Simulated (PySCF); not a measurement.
Substituent chemical shifts

Parent skeleton `[Cl:1][CH2:2][SiH2:3][C:4]1=[CH:5][CH2:6]1`; one hydrogen on atom 6 is replaced by X. Hydrogens on one atom are averaged.

[PySCF 2.14: geometry from GFN2-xTB; shieldings: GIAO PBE0/pcSseg-1; one computed conformer; no solvent; non-relativistic Hamiltonian]

References, each an isolated molecule treated in the same way: HCl for ³⁵Cl (σref 949.78); TMS for ¹³C (σref 186.93) and ²⁹Si (σref 349.16) and ¹H (σref 31.72).

Parent (X = H): Cl1 29.8, C2 30.5, Si3 -52.6, C4 118.8, C5 143.0, C6 6.9, H(C2) 3.21, H(Si3) 4.78, H(C5) 8.50 ppm. Effects are Δδ = δ(X) − δ(H), positive for deshielding.

(1) Order these by the shift of C5, most shielded first.
A. X = COOH
B. X = COCH3
C. X = nPr
D. X = CCl3
E. X = cBu
F. X = CHCl2

(2) Order these by the shift of Cl1, most shielded first.
A. X = COCH3
B. X = cBu
C. X = nPr
D. X = CH2OCH3
E. X = CH2F
F. X = CHCl2

(3) Order these by the shift of Si3, most shielded first.
A. X = nPr
B. X = CCl3
C. X = CH2F

Answers

(1) B (-17.3 ppm), A (-13.2 ppm), D (-3.1 ppm), F (+1.5 ppm), E (+4.8 ppm), C (+9.5 ppm).

(2) D (-20.4 ppm), B (-16.8 ppm), A (-13.4 ppm), C (-4.0 ppm), E (+5.1 ppm), F (+7.2 ppm).

(3) B (-4.4 ppm), A (-2.0 ppm), C (-0.1 ppm).

Timing: 9 timed runs behind this (PBE0/pcSseg-1 NMR shielding; inputs of 13 to 23 atoms) needed 32 s to 2 min of wall time each (median 78 s), on one thread of Arm Neoverse N1. The hosts were shared, so the times are rough.
